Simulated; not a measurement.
Isolated molecules relaxed with PBE0-D4/def2-TZVP; ΔE leaves out vibrations. CCSD(T)/CBS adds triple-zeta CCSD(T) − MP2 to the extrapolated MP2 energy (def2 sets, frozen cores). This one scheme is used for every species. Double bonds are as drawn, so ΔE can hold a change between cis and trans. Functionals use def2-TZVPP. Each species was taken in one conformer, which may not be the lowest.

Consider the substitution at a C–S bond: `O/C([SiH3])=C/S` + HCl → `O/C([SiH3])=C\Cl` + H₂S.

`O/C([SiH3])=C/S`:

```xyz
11

O    -1.678    0.933   -0.525
C    -0.538    0.363   -0.064
Si   -0.245   -1.402   -0.686
C     0.316    0.991    0.753
S     1.677    0.121    1.436
H    -1.765    1.824   -0.162
H     1.051   -1.484   -1.401
H    -0.276   -2.374    0.433
H    -1.351   -1.706   -1.629
H     0.138    2.011    1.092
H     2.670    0.724    0.753
```

HCl:

```xyz
2

Cl    0.093   -0.220    0.593
H    -0.093    0.220   -0.593
```

`O/C([SiH3])=C\Cl`:

Cartesian coordinates in Å:
```
O -0.212 -1.604 0.549
C -0.221 -0.334 0.092
Si 1.453 0.506 0.001
C -1.328 0.312 -0.278
Cl -2.875 -0.456 -0.196
H -1.122 -1.937 0.554
H 1.230 1.877 -0.519
H 2.349 -0.251 -0.910
H 2.065 0.560 1.352
H -1.339 1.327 -0.643
```

H₂S:

Cartesian coordinates in Å:
```
S -0.208 -0.430 -0.395
H 1.005 -0.120 0.088
H -0.797 0.550 0.307
```

```json
{"species": "`O/C([SiH3])=C/S`", "r2SCAN energy (Eh)": "-842.64135"}
{"species": "HCl", "r2SCAN energy (Eh)": "-460.78587"}
{"species": "`O/C([SiH3])=C\\Cl`", "r2SCAN energy (Eh)": "-904.05498"}
{"species": "H₂S", "r2SCAN energy (Eh)": "-399.37417"}
```

**Question.** Work out ΔE.

**Answer.** ΔE = (-904.05498) + (-399.37417) − (-842.64135) − (-460.78587) = -0.00193 Eh = -5.1 kJ/mol. CCSD(T)/CBS gives -2.0 kJ/mol.

Largest T1 diagnostic among the species: 0.013.

The D4 term adds +4.8 kJ/mol with B3LYP and +2.6 kJ/mol with PBE0; it sums over pairs of atoms, weighted by their polarisabilities, and B3LYP, whose exchange is more repulsive, gets the larger term. In def2-TZVPP, CCSD(T) changes the Hartree–Fock value by +4.1 kJ/mol (the triples alone add +0.3 kJ/mol) and MP2 changes it by +5.6 kJ/mol.

B3LYP here is the variant with VWN-RPA as its local correlation; programs differ in this.

Wall-clock times of runs on species here (2 to 11 atoms): PBE0-D4/def2-TZVPP single point (4 runs), 0.2 to 3.5 s each; PBE0-D4/def2-TZVP vibrational analysis (3 runs), 1.5 s to 2.8 min each; PBE0-D4/def2-TZVP relaxation (4 runs), 0.6 to 29 s each; CCSD(T)/def2-TZVPP single point (4 runs), 0.25 s to 2.7 min each. They ran on 2 to 4 threads of AMD EPYC 9R45 or Arm Neoverse V1 (where recorded). Some hosts were shared, and the program was a development build.
